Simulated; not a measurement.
The numbers below are computed, except where a source is named.
Exchange energies: the exact (Fock) value of the Kohn-Sham orbitals and density-functional approximations, as 100 (|E| - |E exact|)/|E exact|, negative where the magnitude is too small. Species: Li [He] 2s1; K4+ [Ne] 3s2 3p3; Og [Rn] 5f14 6d10 7s2 7p6. Code: a radial shooting solver on a logarithmic mesh with Libxc functionals. Model: non-relativistic Kohn-Sham, r2SCAN, spin-polarised, spherical densities, point nucleus; meta-GGA in the generalised Kohn-Sham scheme. Every spin shell is full or empty, so the densities are truly spherical. Functionals are evaluated on that one density, not self-consistently.

| functional | Li | K4+ | Og |
|---|---|---|---|
| exact (hartree) | -1.77731 | -31.1579 | -645.786 |
| LDA | -13.58 | -7.75 | -3.23 |
| revPBE | +0.19 | -0.18 | -0.31 |
| RPBE | +0.50 | -0.05 | -0.28 |
| AM05 | -10.51 | -6.79 | -3.10 |
| SOGGA | -5.79 | -3.48 | -1.58 |
| B86b | -0.29 | +0.03 | -0.07 |
| G96 | -0.03 | +0.08 | +0.44 |
| APBE | +0.38 | +0.52 | +0.13 |
| TPSS | +0.42 | +0.15 | -0.54 |
| revTPSS | +0.31 | -0.55 | -0.91 |

Timing: 3 timed runs behind this took 0.18 to 0.51 s of wall time each, on one thread (processor not recorded).
